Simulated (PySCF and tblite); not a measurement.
The numbers below are computed, except where a source is named.
C7H10F2O, numbered as in [O:1]=[C:2]1[CH2:3][CH2:4][CH:5]([CH:6]([F:7])[F:8])[CH2:9][CH2:10]1.

Search: ETKDG and KDG, MMFF94s, GFN2-xTB, 90 starts; geometries at GFN2-xTB. Energies: PBE0-D3(BJ)/pcSseg-1, with GFN2-xTB thermal terms (modes under about 100 cm⁻¹ blended into free rotors). Symmetry numbers and mirror images are counted. Conformers within 3 kcal/mol (GFN2-xTB free energy) were kept, 6 at most. Of two unlike H on one atom, a is the less shielded (PBE0/pcSseg-1). Run with PySCF (density fitting) and tblite.

An NOE distance is ⟨r⁻⁶⟩^(−1/6) over all pairs of like atoms and, for the average, over conformers.

Torsions listed: C4–C5–C6–F7. The 6-ring runs over atoms 2–3–4–5–9–10. Of a mirror pair one member is shown.

```
conformer                                              shape  weight %
        1   6-ring chair (all substituents equatorial); -62°      58.5
        2  6-ring chair (all substituents equatorial); -178°      29.7
        3                      6-ring chair (C6 axial); -62°       7.6
        4                     6-ring chair (C6 axial); -176°       2.8
```

Not shown: 2 more, 1.4 % in all.

Q: Which H–H contacts under 3.5 Å would NOEs report (pairs on one atom left out) at 298.15 K?

A: 
```json
{"pair": "H4a/H9a ··· H5", "in 1 (Å)": "2.49", "in 2 (Å)": "2.49", "in 3 (Å)": "2.38", "in 4 (Å)": "2.41", "average (Å)": "2.48"}
{"pair": "H3b/H10b ··· H5", "in 1 (Å)": "2.59", "in 2 (Å)": "2.57", "in 3 (Å)": "4.28", "in 4 (Å)": "4.29", "average (Å)": "2.63"}
{"pair": "H5 ··· H6", "in 1 (Å)": "2.52", "in 2 (Å)": "3.08", "in 3 (Å)": "2.48", "in 4 (Å)": "3.07", "average (Å)": "2.63"}
{"pair": "H3a/H10a ··· H4b/H9b", "in 1 (Å)": "2.75", "in 2 (Å)": "2.75", "in 3 (Å)": "2.75", "in 4 (Å)": "2.75", "average (Å)": "2.75"}
{"pair": "H3b/H10b ··· H4a/H9a", "in 1 (Å)": "2.75", "in 2 (Å)": "2.75", "in 3 (Å)": "2.72", "in 4 (Å)": "2.72", "average (Å)": "2.75"}
{"pair": "H3a/H10a ··· H4a/H9a", "in 1 (Å)": "2.81", "in 2 (Å)": "2.81", "in 3 (Å)": "3.33", "in 4 (Å)": "3.33", "average (Å)": "2.84"}
{"pair": "H4b/H9b ··· H6", "in 1 (Å)": "3.30", "in 2 (Å)": "2.59", "in 3 (Å)": "2.73", "in 4 (Å)": "3.09", "average (Å)": "2.90"}
{"pair": "H4a/H9a ··· H6", "in 1 (Å)": "2.80", "in 2 (Å)": "3.12", "in 3 (Å)": "3.92", "in 4 (Å)": "3.89", "average (Å)": "2.93"}
{"pair": "H4b/H9b ··· H5", "in 1 (Å)": "3.06", "in 2 (Å)": "3.06", "in 3 (Å)": "2.52", "in 4 (Å)": "2.51", "average (Å)": "2.95"}
{"pair": "H3b/H10b ··· H4b/H9b", "in 1 (Å)": "3.33", "in 2 (Å)": "3.33", "in 3 (Å)": "2.81", "in 4 (Å)": "2.81", "average (Å)": "3.23"}
```

Longer pairs under the limit may be missing.

Q: In a model where alignment follows shape alone (order matrix 0.002 × (3G/tr G − 1)/2, G the second moments of the atom positions; splitting J + 2D), what are the one-bond C–H dipolar couplings D?

A: H3a/H10a 0.4 Hz (-0.3 in conformer 1), H3b/H10b 12.8 Hz (14.7 in conformer 1), H4b/H9b 12.9 Hz (14.8 in conformer 1), H4a/H9a 0.1 Hz (-0.7 in conformer 1), H5 13.6 Hz (14.8 in conformer 1), H6 3.5 Hz (-1.2 in conformer 1).


Conformer gaps in pcSseg-1 on xTB geometries can be 2 kcal/mol off for S=O, P=O and other polar bonds.

The calculation behind this (20 atoms in its input) took 4 min of wall time on one thread of Arm Neoverse V2. The host was shared with other jobs.
